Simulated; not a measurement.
Pu2+, 92 electrons, occupied as [Rn] 5f6.

Method: scalar-relativistic Kohn-Sham, LDA (Slater exchange, Perdew-Wang correlation), spin-polarised, spherical densities, finite nucleus; open shells are filled with parallel spins first (spin-orbit coupling, left out, can overturn this in heavy ions); Fermi nuclear charge, rms radius 5.8948 fm; computed with a radial shooting solver on a logarithmic mesh with Libxc functionals.

Energy parts (eV):
| part | energy |
|---|---|
| total | -803664.57 |
| kinetic | 952078.21 |
| electron-nucleus | -2040171.11 |
| Hartree | 297383.39 |
| exchange-correlation | -12955.05 |

Orbitals (lengths in bohr, moments of r in powers of bohr; <r^-3> diverges for s and p1/2):
[
 {"orbital": "1s up", "occ.": "1", "eigenvalue (eV)": "-122098.0", "<r^-3>": "-"},
 {"orbital": "1s down", "occ.": "1", "eigenvalue (eV)": "-122098.0", "<r^-3>": "-"},
 {"orbital": "2s up", "occ.": "1", "eigenvalue (eV)": "-23031.64", "<r^-3>": "-"},
 {"orbital": "2s down", "occ.": "1", "eigenvalue (eV)": "-23031.61", "<r^-3>": "-"},
 {"orbital": "2p up", "occ.": "3", "eigenvalue (eV)": "-19014.01", "<r^-3>": "52030"},
 {"orbital": "2p down", "occ.": "3", "eigenvalue (eV)": "-19013.98", "<r^-3>": "52030"},
 {"orbital": "3s up", "occ.": "1", "eigenvalue (eV)": "-5864.223", "<r^-3>": "-"},
 {"orbital": "3s down", "occ.": "1", "eigenvalue (eV)": "-5863.664", "<r^-3>": "-"},
 {"orbital": "3p up", "occ.": "3", "eigenvalue (eV)": "-4754.254", "<r^-3>": "12720"},
 {"orbital": "3p down", "occ.": "3", "eigenvalue (eV)": "-4753.676", "<r^-3>": "12720"},
 {"orbital": "3d up", "occ.": "5", "eigenvalue (eV)": "-3817.726", "<r^-3>": "1388"},
 {"orbital": "3d down", "occ.": "5", "eigenvalue (eV)": "-3817.260", "<r^-3>": "1388"},
 {"orbital": "4s up", "occ.": "1", "eigenvalue (eV)": "-1520.432", "<r^-3>": "-"},
 {"orbital": "4s down", "occ.": "1", "eigenvalue (eV)": "-1520.014", "<r^-3>": "-"},
 {"orbital": "4p up", "occ.": "3", "eigenvalue (eV)": "-1157.862", "<r^-3>": "3386"},
 {"orbital": "4p down", "occ.": "3", "eigenvalue (eV)": "-1157.476", "<r^-3>": "3385"},
 {"orbital": "4d up", "occ.": "5", "eigenvalue (eV)": "-802.6129", "<r^-3>": "337.9"},
 {"orbital": "4d down", "occ.": "5", "eigenvalue (eV)": "-802.1896", "<r^-3>": "337.9"},
 {"orbital": "4f up", "occ.": "7", "eigenvalue (eV)": "-429.8738", "<r^-3>": "76.24"},
 {"orbital": "4f down", "occ.": "7", "eigenvalue (eV)": "-429.2790", "<r^-3>": "76.25"},
 {"orbital": "5s up", "occ.": "1", "eigenvalue (eV)": "-350.4784", "<r^-3>": "-"},
 {"orbital": "5s down", "occ.": "1", "eigenvalue (eV)": "-348.5660", "<r^-3>": "-"},
 {"orbital": "5p up", "occ.": "3", "eigenvalue (eV)": "-236.9327", "<r^-3>": "823.0"},
 {"orbital": "5p down", "occ.": "3", "eigenvalue (eV)": "-234.5013", "<r^-3>": "829.6"},
 {"orbital": "5d up", "occ.": "5", "eigenvalue (eV)": "-120.2393", "<r^-3>": "67.13"},
 {"orbital": "5d down", "occ.": "5", "eigenvalue (eV)": "-117.3014", "<r^-3>": "67.83"},
 {"orbital": "5f up", "occ.": "6", "eigenvalue (eV)": "-16.4723", "<r^-3>": "6.610"},
 {"orbital": "5f down", "occ.": "0", "eigenvalue (eV)": "-13.5642", "<r^-3>": "6.327"},
 {"orbital": "6s up", "occ.": "1", "eigenvalue (eV)": "-63.6693", "<r^-3>": "-"},
 {"orbital": "6s down", "occ.": "1", "eigenvalue (eV)": "-60.6745", "<r^-3>": "-"},
 {"orbital": "6p up", "occ.": "3", "eigenvalue (eV)": "-36.8228", "<r^-3>": "129.2"},
 {"orbital": "6p down", "occ.": "3", "eigenvalue (eV)": "-34.4985", "<r^-3>": "122.6"},
 {"orbital": "6d up", "occ.": "0", "eigenvalue (eV)": "-13.7582", "<r^-3>": "5.151"},
 {"orbital": "6d down", "occ.": "0", "eigenvalue (eV)": "-12.6278", "<r^-3>": "4.461"},
 {"orbital": "6f up", "occ.": "0", "eigenvalue (eV)": "-3.9573", "<r^-3>": "0.1648"},
 {"orbital": "6f down", "occ.": "0", "eigenvalue (eV)": "-3.8457", "<r^-3>": "0.1750"},
 {"orbital": "7s up", "occ.": "0", "eigenvalue (eV)": "-14.9380", "<r^-3>": "-"},
 {"orbital": "7s down", "occ.": "0", "eigenvalue (eV)": "-14.2400", "<r^-3>": "-"},
 {"orbital": "7p up", "occ.": "0", "eigenvalue (eV)": "-9.7324", "<r^-3>": "19.42"},
 {"orbital": "7p down", "occ.": "0", "eigenvalue (eV)": "-9.3126", "<r^-3>": "18.04"}
]

The highest occupied level is 5f up at -16.472 eV. Summed over all electrons, <r^2> = 56.68 bohr^2, which gives a Langevin (diamagnetic) susceptibility term of -44.9 x 10^-6 cm^3/mol. Spin moment in Bohr magnetons: 6. The density falls to 0.001 e/bohr^3 at r = 3.72 bohr. The spin density at the nucleus is -18.97 e/bohr^3 (1s 0.03, 2s -2.55, 3s -11.58, 4s 8.69, 5s -51.88, 6s 38.32). The electron density at the nucleus is 7.989e+06 e/bohr^3 (large components only). For comparison, the ionisation energy in NIST's Atomic Spectra Database is 21.1 eV (semi-empirical). In exact Kohn-Sham theory the highest level is minus the ionisation energy, but local and semilocal functionals leave it too shallow, through self-interaction and a potential that decays too fast; potentials with the right tail come closer.

The run behind this took 0.46 s on one thread (processor not recorded).
